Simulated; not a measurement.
Geometry (Å), basis def2-TZVPD:
```xyz
6

W      0.01719     0.00632     0.00349
H      0.70826     1.29364    -0.90529
H     -1.28020     0.72087     0.82459
H      0.99179    -0.66878     1.25050
H     -1.53057    -0.56256    -0.31080
H     -0.16124    -1.25068    -1.11728
```

Output of a run of the program:

```
Functional definition: wB97X-V
integrals: 0.04 GiB planned
641 factors; their error is unknown
integrals: 0.07 GiB planned
260 factors; integrals over basis functions are off by at most 9.1e-6 eV
mean field: 0.47 GiB planned
mean field evaluation 1: about -1901.4897 eV, gradient 1.8e1 eV
mean field evaluation 2: about -1900.8867 eV, gradient 2.3e1 eV
mean field evaluation 4: about -1903.2856 eV, gradient 4.0e-1 eV
mean field evaluation 8: about -1903.2983 eV, gradient 1.2e-1 eV
mean field evaluation 16: about -1903.2987 eV, gradient 1.8e-4 eV
mean field evaluation 32: about -1903.4667 eV, gradient 6.8e-2 eV
mean field evaluation 64: about -1903.3292 eV, gradient 2.5e0 eV
mean field -1903.46666258 eV, -69.9511096337 hartree, gradient 7.2e-6 eV, S^2 2.010785; 5 other end points of the search recorded, 0 dependent functions left out
reference -1903.46666410 eV, -69.9511096896 hartree; 11, 9 occupied and 77, 79 virtual orbitals, 641 factors
Total energy: -1903.46666410 eV, -69.9511096896 hartree
```

Problem. Write an input that produces this run.

Solution. This is not unique; one that fits is 
Input:
```yaml
crystal:
  periodic: [false, false, false]
  atoms:
    - {symbol: W, position_ang: [0.01718860, 0.00631771, 0.00349031]}
    - {symbol: H, position_ang: [0.70825666, 1.29363694, -0.90529269]}
    - {symbol: H, position_ang: [-1.28020020, 0.72087477, 0.82458585]}
    - {symbol: H, position_ang: [0.99179209, -0.66878051, 1.25050388]}
    - {symbol: H, position_ang: [-1.53056825, -0.56256353, -0.31079656]}
    - {symbol: H, position_ang: [-0.16123676, -1.25067791, -1.11728344]}
basis:
  gaussian:
    orbitals: def2-TZVPD
hamiltonian:
  xc: {name: wB97X-V}
total_charge: -1
magnetization: {spin_polarized: true, initial_magnetization: 2}
```

This state (charge -1, triplet) is run at the relaxed geometry of the species with charge 0 and multiplicity 2.
